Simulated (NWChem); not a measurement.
```
       SMILES          formula                     geometry optimised at
-  ----------  ---------------  ----------------------------------------
A       F[B]F     BF2, doublet          PBE0/def2-SVP, spin-unrestricted
B  [NH]C(N)=S  CH3N2S, doublet          PBE0/def2-SVP, spin-unrestricted
C        [S]S     HS2, doublet    PBE-D3(BJ)/def2-SVP, spin-unrestricted
D       [BH]F     BHF, doublet  PBE0-D3(BJ)/def2-TZVP, spin-unrestricted
```

**Question.** Rank by dipole moment, lowest first, as NWChem gives it at PBE/def2-TZVP. Flexible species stand in one conformer each, which need not be the lowest.

**Answer.** A (0.15 D), D (0.56 D), C (1.61 D), B (2.18 D)
